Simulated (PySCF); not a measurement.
A hydrogen-terminated cluster with one unit changed: Si5H12, surface. All species are isolated molecules in the gas phase. One relaxed conformer stands for each flexible species; it need not be the lowest. Strings in code marks are SMILES. All members: neutral, multiplicity 1. Level: PBE0-D3(BJ)/def2-TZVP // PBE0-D3(BJ)/def2-SVP (PySCF), beside PBE-D3(BJ)/def2-TZVP // PBE0-D3(BJ)/def2-SVP (PySCF) at the same geometries.  Orbital energies are measured against the vacuum level.

```tsv
species	LUMO, PBE (eV)	LUMO, PBE0-D3(BJ) (eV)
`B[SiH2][Si]([SiH3])([SiH3])[SiH3]` (H–B–Si–Si torsion 85°, B–Si–Si–Si torsion 175°)	-3.39	-2.50
`N#C[SiH2][Si]([SiH3])([SiH3])[SiH3]` (C–Si–Si–Si torsion 59°)	-1.89	-1.04
`[SiH3][Si]([SiH3])([SiH3])[SiH2]Br` (Si–Si–Si–Br torsion 59°)	-1.88	-1.08
`F[SiH2][Si]([SiH3])([SiH3])[SiH3]` (F–Si–Si–Si torsion 180°)	-1.87	-1.06
`[SiH3][Si]([SiH3])([SiH3])[SiH2]Cl` (Si–Si–Si–Cl torsion 59°)	-1.77	-0.96
`[SiH3][Si]([SiH3])([SiH3])[SiH2]S` (Si–Si–Si–S torsion -59°, Si–Si–S–H torsion -180°)	-1.55	withheld
`N[SiH2][Si]([SiH3])([SiH3])[SiH3]` (H–N–Si–Si torsion 168°, N–Si–Si–Si torsion -160°)	-1.38	-0.59
`[SiH3][SiH2][Si]([SiH3])([SiH3])[SiH3]` (Si–Si–Si–Si torsion 180°)	-1.37	-0.59
```

Problem. Fit y = a + b·x, y being the LUMO at the first level, to the 7 complete rows by least squares, with x = the PBE value in eV. Give a, b and the rms residual, and predict the withheld value.

Solution. Means of the 7 rows: x̄ = -1.9357, ȳ = -1.1171 eV. Σ(x − x̄)² = 2.7808 and Σ(x − x̄)(y − ȳ) = 2.6376, so b = 0.949 and a = ȳ − b·x̄ = 0.720 eV. The rms residual is 0.015 eV. At x = -1.55 the line gives -0.75 eV. The run for `[SiH3][Si]([SiH3])([SiH3])[SiH2]S` (Si–Si–Si–S torsion -59°, Si–Si–S–H torsion -180°) gave -0.76 eV, so the line is off by 0.01 eV, within twice the rms residual.

Codes: PySCF.
